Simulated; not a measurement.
Reactions of `C[Si]1([SeH])CO1`.

Computed with an electronic-structure code on PBE0-D4/def2-TZVP structures; ΔE is electronic, products minus reactants. CCSD(T)/CBS is the MP2 limit (def2-TZVPP, def2-QZVPP) plus CCSD(T) − MP2 in def2-TZVPP, frozen cores. This one scheme is used for every species. Functionals use def2-TZVPP. Elements past krypton have def2 core potentials. For Ge, In, Se outer-core shells are correlated without core-valence functions, which leaves a few kJ/mol of doubt a bond. Scalar relativity is left out up to krypton. One conformer a species, not always the lowest.

```tsv
reaction	r2SCAN-D4 (kJ/mol)	CCSD(T)/CBS(def2) (kJ/mol)
`C[Si]1([SeH])CO1` + H₂S → `C[Si]1(S)CO1` + H₂Se	1	4
`C[Si]1([SeH])CO1` + `[CH3][InH][Cl]` → `C[SiH]1CO1` + `[CH3][In]([Cl])[SeH]`	-40	-45
`C[Si]1([SeH])CO1` + `[NH2][AlH][Cl]` → `[NH2][AlH][SeH]` + `C[Si]1(Cl)CO1`	13	14
`C[Si]1([SeH])CO1` + `C[O][GeH]([F])[Cl]` → `C[O][Ge]([F])([Cl])[SeH]` + `C[SiH]1CO1`	9	10
`C[Si]1([SeH])CO1` → `CC1(O)[SiH2][Se]1`	102	100
`C[Si]1([SeH])CO1` + H₂Se → `[SeH][SeH]` + `C[SiH]1CO1`	74	77
`C[Si]1([SeH])CO1` + `O[Si](O)(O)S` → `O[Si](O)(O)[SeH]` + `C[Si]1(S)CO1`	3	3
`C[Si]1([SeH])CO1` + `NBF` → `NB(F)[SeH]` + `C[SiH]1CO1`	26	28
`C[Si]1([SeH])CO1` → `O[SiH2]/C=C/[SeH]`	36	22
`C[Si]1([SeH])CO1` + `[AlH2][CH2]Cl` → `Cl[CH2][AlH][SeH]` + `C[SiH]1CO1`	-63	-62
```

Largest T1 diagnostic: 0.013, for `C[SiH]1CO1`.

Wall times of runs on species here: CCSD(T)/def2-TZVPP single point (21 runs), 0.3 s to 8.7 min each. They ran on 2 to 4 threads of various AMD EPYC, Arm Neoverse and Intel Xeon processors (where recorded), plus one NVIDIA H100 GPU for one of the runs. Some shared hosts and GPUs; development build.
